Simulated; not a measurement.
A set of 12 reactions (redistribution), with CCSD(T)/CBS values in kJ/mol:

```json
{"reaction": "`NC[SiH](N)N` + `CO[SiH](N)F` → `CO[SiH](N)N` + `NC[SiH](N)F`", "ΔE": "-12.6"}
{"reaction": "`COBCCl` + `N[CH2][GeH2][OH]` → `COBCN` + `[OH][GeH2][CH2]Cl`", "ΔE": "3.3"}
{"reaction": "`[GeH3][SiH2][GeH2][GeH3]` + `BOCF` → `F[CH2][GeH2][GeH3]` + `BO[SiH2][GeH3]`", "ΔE": "-68.5"}
{"reaction": "`[SiH3]BOCS` + `FCN[SiH2]Cl` → `SCOBCl` + `FCN[SiH2][SiH3]`", "ΔE": "-2.7"}
{"reaction": "`CC(C)[O][Ge][OH]` + `CNBCl` → `CC(C)[O][Ge][Cl]` + `CNBO`", "ΔE": "-58.1"}
{"reaction": "`O[SiH2][CH2][GeH2][OH]` + `O[SiH2][O][GeH3]` → `O[SiH2][O][GeH2][OH]` + `O[SiH2][CH2][GeH3]`", "ΔE": "5.1"}
{"reaction": "`[GeH3][SiH]1CO1` + `CN([SiH2]Cl)[SiH](O)F` → `C[N]([GeH3])[SiH](O)F` + `Cl[SiH2][SiH]1CO1`", "ΔE": "76.4"}
{"reaction": "`C[Se][SiH](F)Cl` + `[Cl][GaH][GeH3]` → `F[SiH](Cl)[GeH3]` + `C[Se][GaH][Cl]`", "ΔE": "-15.8"}
{"reaction": "`CC[SiH]` + `O[SiH2]PO` → `O[SiH]` + `CC[SiH2]PO`", "ΔE": "-53.6"}
{"reaction": "`N[Si](N)(F)F` + `N[SiH2]S[SiH3]` → `N[SiH2]S[Si](N)(F)F` + `N[SiH3]`", "ΔE": "24.5"}
{"reaction": "`C[Si](C)([SiH3])Cl` + `[CH3][GeH2][BH][AlH2]` → `C[Si]([AlH2])([SiH3])Cl` + `C[BH][GeH2][CH3]`", "ΔE": "-17.5"}
{"reaction": "`FBC(F)Cl` + `C#CB(C)F` → `CBC(F)Cl` + `C#CB(F)F`", "ΔE": "-13.8"}
```

Gas-phase electronic energies from the program, PBE0-D4/def2-TZVP geometries. CBS: MP2 limit from def2 TZ/QZ plus the TZ coupled-cluster correction, frozen cores. This one scheme is used for every species. DFT in def2-TZVPP. B3LYP here is the variant with VWN-RPA as its local correlation; programs differ in this. For Ga, Ge, Se outer-core shells are correlated without core-valence functions, which leaves a few kJ/mol of doubt a bond. Scalar relativity is left out up to krypton. Each species was taken in one conformer, which may not be the lowest. Close contacts that the SMILES don't draw, and that count in the energies: Cl···B 2.39 Å in `CBC(F)Cl`.

Question: Give the mean, mean absolute and largest difference (level minus CCSD(T)/CBS, kJ/mol) for: PBE-D4, r2SCAN-D4, B3LYP-D4, B2PLYP, PBE, r2SCAN, B3LYP, HF/def2-TZVPP, MP2/def2-TZVPP, CCSD/def2-TZVPP, CCSD(T)/def2-TZVPP, HF/def2-QZVPP, MP2/def2-QZVPP, SCS-MP2/def2-QZVPP. (Estimate.)

Answer: the program gave:
```json
{"level": "PBE-D4", "mean": "-1.4", "mean absolute": "4.9", "largest": "18.9"}
{"level": "r2SCAN-D4", "mean": "-0.8", "mean absolute": "2.6", "largest": "-7.6"}
{"level": "B3LYP-D4", "mean": "-1.6", "mean absolute": "2.9", "largest": "-11.7"}
{"level": "B2PLYP", "mean": "-1.0", "mean absolute": "1.6", "largest": "-3.4"}
{"level": "PBE", "mean": "-1.0", "mean absolute": "4.2", "largest": "16.9"}
{"level": "r2SCAN", "mean": "-0.6", "mean absolute": "2.2", "largest": "-7.1"}
{"level": "B3LYP", "mean": "-1.1", "mean absolute": "2.5", "largest": "-8.3"}
{"level": "HF/def2-TZVPP", "mean": "-0.4", "mean absolute": "5.6", "largest": "-12.5"}
{"level": "MP2/def2-TZVPP", "mean": "-0.6", "mean absolute": "1.4", "largest": "4.1"}
{"level": "CCSD/def2-TZVPP", "mean": "-0.1", "mean absolute": "1.2", "largest": "-3.2"}
{"level": "CCSD(T)/def2-TZVPP", "mean": "-0.3", "mean absolute": "1.5", "largest": "-3.8"}
{"level": "HF/def2-QZVPP", "mean": "-0.4", "mean absolute": "5.8", "largest": "-12.5"}
{"level": "MP2/def2-QZVPP", "mean": "-0.4", "mean absolute": "1.4", "largest": "-4.7"}
{"level": "SCS-MP2/def2-QZVPP", "mean": "-0.5", "mean absolute": "1.7", "largest": "-8.7"}
```

The largest T1 diagnostic in the set is 0.016, for `O[SiH]` (customary mark 0.02).

CCSD(T)/CBS is a level of theory with its own doubt, and the functionals carry their triple-zeta basis error, so these figures describe this set and don't rank the functionals.

Wall times of runs on species here (4 to 14 atoms): PBE-D4/def2-TZVPP single point (48 runs), 0.4 to 14 s each on 2 to 4 threads, plus one NVIDIA H100 GPU for 9 of the runs; r2SCAN-D4/def2-TZVPP single point (48 runs), 0.8 to 16 s each on 2 to 4 threads, plus one NVIDIA H100 GPU for 9 of the runs; B3LYP-D4/def2-TZVPP single point (48 runs), 0.4 to 19 s each on 2 to 4 threads, plus one NVIDIA H100 GPU for 9 of the runs; CCSD(T)/def2-QZVPP single point (2 runs), 8.5 to 49 s each on 4 threads; PBE0-D4/def2-TZVP relaxation (48 runs), 2.1 s to 5.1 min each on 2 to 4 threads, plus one NVIDIA H100 GPU for 12 of the runs; PBE0-D4/def2-TZVP vibrational analysis (24 runs), 6 s to 6.4 min each on 2 to 4 threads, plus one NVIDIA H100 GPU for 2 of the runs. They ran on various AMD EPYC, Arm Neoverse and Intel Xeon processors (where recorded). Some hosts and some GPUs were shared with other jobs. The program was a development build.
